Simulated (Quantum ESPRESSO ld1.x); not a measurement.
The numbers below are computed, except where a source is named.
Cf3+, 95 electrons, occupied as [Hg] 5f10 6p5 (not the ground configuration).

Code: ld1.x of Quantum ESPRESSO 7.5. Model: scalar-relativistic Kohn-Sham, LDA (Slater exchange, VWN5 correlation), spin-unpolarised, spherical densities, point nucleus.

Energy parts (eV):
| part | energy |
|---|---|
| total | -896000.7 |
| kinetic | 1087967.0 |
| electron-nucleus | -2297839.6 |
| Hartree | 327850.7 |
| exchange-correlation | -13978.7 |

Orbitals (lengths in bohr, moments of r in powers of bohr; <r^-3> diverges for s and p1/2; r(90%) holds 90 % of the orbital's charge):
orbital	occ.	eigenvalue (eV)	r(90%)	<r^-3>	<r^2>	<r>
1s	2	-135765	0.0231	-	0.0002172	0.01237
2s	2	-26041.0	0.0814	-	0.003219	0.05192
2p	6	-21089.1	0.0809	62490	0.002993	0.04937
3s	2	-6724.73	0.197	-	0.02066	0.1342
3p	6	-5372.10	0.210	15540	0.02280	0.1401
3d	10	-4319.50	0.198	1622	0.01909	0.1279
4s	2	-1793.80	0.413	-	0.09408	0.2888
4p	6	-1353.65	0.453	4227	0.1121	0.3142
4d	10	-953.250	0.479	407.1	0.1213	0.3249
4f	14	-542.821	0.485	93.36	0.1159	0.3157
5s	2	-430.033	0.829	-	0.3870	0.5884
5p	6	-289.538	0.948	1079	0.4994	0.6670
5d	10	-153.893	1.12	86.46	0.6796	0.7735
6s	2	-83.9793	1.83	-	1.863	1.292
6p	5	-51.0151	2.32	168.9	2.906	1.610
5f	10	-31.4217	1.83	9.984	1.598	1.147

The highest occupied level is 5f at -31.422 eV. Summed over all electrons, <r^2> = 48.90 bohr^2, which gives a Langevin (diamagnetic) susceptibility term of -38.7 x 10^-6 cm^3/mol.

Cost: the calculation behind this took 0.85 s on one thread (processor not recorded).
